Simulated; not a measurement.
These are frozen-core CCSD(T)/def2-SVP // B3LYP-D3(BJ)/def2-SVP run with values and carry that method's errors. The restricted HF reference is unstable towards unrestricted orbitals.

Input:
```yaml
crystal:
  periodic: [false, false, false]
  atoms:
    - { symbol: O, position_ang: [-0.766263, 0.450741, 3.259677] }
    - { symbol: N, position_ang: [-0.356642, 0.205446, 2.10755] }
    - { symbol: C, position_ang: [-1.295375, 0.195433, 1.010383] }
    - { symbol: C, position_ang: [-2.205333, 1.254518, 0.953674] }
    - { symbol: C, position_ang: [-3.159122, 1.276597, -0.062593] }
    - { symbol: C, position_ang: [-3.214608, 0.238298, -0.999113] }
    - { symbol: C, position_ang: [-2.320524, -0.832496, -0.908142] }
    - { symbol: C, position_ang: [-1.358979, -0.865134, 0.102918] }
    - { symbol: N, position_ang: [0.919651, -0.15981, 1.933848] }
    - { symbol: O, position_ang: [1.629233, -0.380818, 2.935327] }
    - { symbol: C, position_ang: [1.522823, -0.176991, 0.621974] }
    - { symbol: C, position_ang: [2.385899, -1.239875, 0.342189] }
    - { symbol: C, position_ang: [3.025673, -1.287407, -0.89532] }
    - { symbol: C, position_ang: [2.819872, -0.270285, -1.834107] }
    - { symbol: C, position_ang: [1.98142, 0.805031, -1.525962] }
    - { symbol: C, position_ang: [1.332727, 0.863024, -0.291574] }
    - { symbol: H, position_ang: [-2.152509, 2.035199, 1.71289] }
    - { symbol: H, position_ang: [-3.866941, 2.106326, -0.121022] }
    - { symbol: H, position_ang: [-3.965066, 0.257181, -1.792345] }
    - { symbol: H, position_ang: [-2.376442, -1.656809, -1.622323] }
    - { symbol: H, position_ang: [-0.668437, -1.704083, 0.185079] }
    - { symbol: H, position_ang: [2.544996, -2.003384, 1.104032] }
    - { symbol: H, position_ang: [3.693122, -2.12041, -1.126594] }
    - { symbol: H, position_ang: [3.324995, -0.309064, -2.801634] }
    - { symbol: H, position_ang: [1.837475, 1.613152, -2.246303] }
    - { symbol: H, position_ang: [0.688354, 1.705718, -0.042406] }
basis:
  gaussian: { orbitals: def2-SVP }
correlation:
  method: ccsd_t
```

Output:

```
Functional definition: HF
2814 factors; integrals over basis functions are off by at most 1.4e-3 eV
mean field evaluation 1: about -19528.0026 eV, gradient 7.1e1 eV
mean field evaluation 2: about -19528.5190 eV, gradient 7.1e1 eV
mean field evaluation 4: about -19539.8761 eV, gradient 1.0e1 eV
mean field evaluation 8: about -19540.1720 eV, gradient 6.8e-1 eV
mean field evaluation 16: about -19540.1749 eV, gradient 1.5e-6 eV
mean field evaluation 32: about -19540.1665 eV, gradient 3.5e-1 eV
mean field -19540.17487637 eV, -718.0881819005 hartree, gradient 1.5e-6 eV, S^2 0.000000; 1 other end points of the search recorded, 0 dependent functions left out; unrestricted orbitals would lower it
mean field evaluation 64: about -19539.6716 eV, gradient 9.1e0 eV
mean field evaluation 96: about -19541.7476 eV, gradient 1.0e0 eV
mean field evaluation 128: about -19541.5050 eV, gradient 5.1e-1 eV
mean field evaluation 160: about -19540.1748 eV, gradient 4.5e-2 eV
unrestricted determinant -19541.83545815 eV, -718.1492071552 hartree, S^2 1.9768
16 core orbitals not correlated
reference -19540.17487637 eV, -718.0881819005 hartree; 40, 40 occupied and 218, 218 virtual orbitals, 2814 factors
second order -62.81852232 eV of doubles, -0.00000000 eV of singles
cycle   1  -61.24323308 eV  change     1.6e0 eV  update   2.4e-1
cycle   2  -63.16795047 eV  change    -1.9e0 eV  update   1.1e-1
cycle   3  -63.82098159 eV  change   -6.5e-1 eV  update   4.6e-2
cycle   4  -63.87034632 eV  change   -4.9e-2 eV  update   1.6e-2
cycle   5  -63.87058417 eV  change   -2.4e-4 eV  update   8.2e-3
cycle   6  -63.87321255 eV  change   -2.6e-3 eV  update   3.3e-3
cycle   7  -63.87242826 eV  change    7.8e-4 eV  update   1.5e-3
cycle   8  -63.87148418 eV  change    9.4e-4 eV  update   7.3e-4
cycle   9  -63.87148228 eV  change    1.9e-6 eV  update   3.3e-4
cycle  10  -63.87193598 eV  change   -4.5e-4 eV  update   1.9e-4
cycle  11  -63.87154754 eV  change    3.9e-4 eV  update   9.7e-5
cycle  12  -63.87158153 eV  change   -3.4e-5 eV  update   5.2e-5
perturbative correction -3.12693167 eV, -0.1149126193 hartree
Total energy: -19607.17338957 eV, -720.5503318474 hartree
```

Cost: very roughly 80 core-minutes.
